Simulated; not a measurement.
Cost and result for the atomization energy of C2H7ClInNO (`C[N](C)[In]([OH])[Cl]`) (13 atoms, 12 bonds).

```xyz
13

C     1.2719   -0.8379   -0.4628
N     0.1820   -0.2041    0.2347
C     0.1179   -0.5245    1.6369
In   -1.1062    1.0116   -0.6595
O    -0.9910    1.4319   -2.5818
Cl   -2.8219    1.9831    0.5732
H     1.2040   -1.9343   -0.4019
H     1.2787   -0.5656   -1.5203
H     2.2443   -0.5475   -0.0380
H    -0.7230   -0.0210    2.1187
H     1.0352   -0.2189    2.1618
H    -0.0046   -1.6061    1.7965
H    -1.6874    2.0333   -2.8575
```

Total charge 0; spin multiplicity 1. Correlated methods include outer-core shells of In, which these sets cover unevenly. In takes the def2 core potential. All single points use the PBE0-D4/def2-TZVP geometry. It is one conformer, not always the lowest. Program: an electronic-structure code. All runs use 2 threads of an AMD EPYC 7R13 on a shared host and a share of an NVIDIA H100 80 GB. Times are those of one run each, without the atoms' runs, and a repeat can differ threefold. Electronic energies, without spin–orbit coupling; frozen cores. CCSD(T)/CBS adds CCSD(T) − MP2 in def2-TZVPP to the MP2 limit, and its time is that of the two runs behind it. T1 = 0.015. With those shells the extrapolation isn't a true limit. B3LYP takes the VWN-RPA correlation (the form of Gaussian; ORCA's B3LYP/G).

CCSD(T)/CBS is a level of theory with its own doubt, some kJ/mol a heavy atom from the limit and from the frozen cores, so smaller differences don't rank the functionals.

| level | functions | wall time | atomization (kcal/mol) | difference from CCSD(T)/CBS | per bond |
| --- | --- | --- | --- | --- | --- |
| PBE0-D4/def2-TZVPP | 314 | 1.7 s | 1080.6 | -6.3 | -0.5 |
| B3LYP-D4/def2-TZVPP (with forces) | 314 | 2.3 s | 1076.1 | -10.8 | -0.9 |
| PBE-D4/def2-TZVPP (with forces) | 314 | 2.3 s | 1103.5 | 16.6 | 1.4 |
| r2SCAN-D4/def2-TZVPP (with forces) | 314 | 2.4 s | 1081.1 | -5.8 | -0.5 |
| B2PLYP/def2-TZVPP | 314 | 2.4 s | 1066.7 | -20.2 | -1.7 |
| ωB97X-V/def2-TZVPP | 314 | 3.5 s | 1086.2 | -0.7 | -0.1 |
| ωB97M-V/def2-TZVPP (with forces) | 314 | 3.5 s | 1084.4 | -2.5 | -0.2 |
| MP2/def2-QZVPP | 590 | 4.3 s | 1092.2 | 5.3 | 0.4 |
| CCSD(T)/def2-TZVPP | 314 | 5 s | 1053.5 | -33.4 | -2.8 |
| CCSD(T)/CBS(def2) | – | 9.3 s | 1086.9 | 0.0 | 0.0 |

From PBE to PBE0 (25 % exact exchange), in def2-TZVPP and without D4, the atomization energy moves by −21.9 kcal/mol: exact exchange takes away binding that semilocal exchange gives to molecules. In def2-TZVPP, CCSD(T) changes the Hartree–Fock value by +298.3 kcal/mol (the triples alone add +18.9 kcal/mol) and MP2 changes it by +317.1 kcal/mol; breaking electron pairs costs correlation energy, which Hartree–Fock lacks. The D4 term adds +11.0 kcal/mol with B3LYP and +5.9 kcal/mol with PBE0; it sums over pairs of atoms, weighted by their polarisabilities, and B3LYP, whose exchange is more repulsive, gets the larger term.

Spin–orbit coupling would lower the free In atoms strongly, and the atomization energy with them, by more than many differences here.
